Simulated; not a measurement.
Harmonic frequencies (cm⁻¹) at PBE0-D4/def2-TZVP from the program: 122, 166, 173, 293, 308, 349, 363, 495, 521, 572, 586, 602, 678, 713, 752, 812, 882, 943, 981, 1073, 1190, 1345, 1555, 1658, 2043, 2193, 2204, 3139, 3606, 3731.

Each molecule was computed in one conformer, which needn't be the lowest.

Q: Which molecule is it?
A. `[CH3][InH]/[CH]=C\F`
B. `NC1=[CH][GaH][O][SiH2]1`
C. `BC#[C][Zn][CH2][SeH]`
D. `N[Si]1(O)CC1`

A: B.

Wall times of runs on species here: PBE0-D4/def2-TZVP vibrational analysis (4 runs), 66 s to 3.4 min each. They ran on 2 to 4 threads of AMD EPYC 7R13 or Arm Neoverse V1 (where recorded), plus one NVIDIA H100 GPU for 2 of the runs. Some shared hosts and GPUs; development build.
